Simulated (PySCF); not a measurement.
Members of one family of related compounds. Theory: PySCF 2.14.0, density-fitted response routines, TDDFT PBE0/def2-SVPD, vertical, gas phase, core orbitals frozen in the response. Geometries: GFN2-xTB; one conformer of each isolated species. Triplets are in the Tamm–Dancoff approximation. 'Strongest' means the level of largest summed f among the lowest 8 singlets; it needn't be the same kind of state in each.

**Question.** Rank by computed HOMO energy, lowest first.
A. `Clc1cccnc1`
B. `n1cc(ccc1)C#CC`
C. `N#Cc1cccnc1`
D. `CC(=S)C1=CC=CN=C1`
E. `CCc1cccnc1`
F. `C[S@](=O)c1cccnc1`
G. `[SiH3]Nc1cccnc1`

**Answer.** C (-8.11 eV), A (-7.60 eV), E (-7.25 eV), F (-7.07 eV), B (-6.85 eV), D (-6.54 eV), G (-6.33 eV).

```tsv
SMILES	HOMO (eV)	α (au)	S1 (eV)	first f ≥ 0.01 (nm)	f (strongest)	S1 mainly
N#Cc1cccnc1	-8.11	77.7	4.50	231	0.29	H→L (99%)
Clc1cccnc1	-7.60	75.8	4.83	232	0.16	H-1→L (99%)
CCc1cccnc1	-7.25	86.0	4.83	224	0.48	H→L (99%)
C[S@](=O)c1cccnc1	-7.07	99.0	4.69	265	0.04	H→L (62%)
CC#Cc1cccnc1	-6.85	103.8	4.61	249	0.26	H-1→L (98%)
CC(=S)c1cccnc1	-6.54	112.7	2.15	292	0.29	H→L (98%)
[SiH3]Nc1cccnc1	-6.33	99.4	4.71	263	0.27	H→L (93%)
```

H and L stand for HOMO and LUMO.

Run times: 7 timed runs behind this (TDDFT PBE0/def2-SVPD; inputs of 11 to 17 atoms) took 22 to 48 s of wall time each (median 40 s), on one thread (processor not recorded).
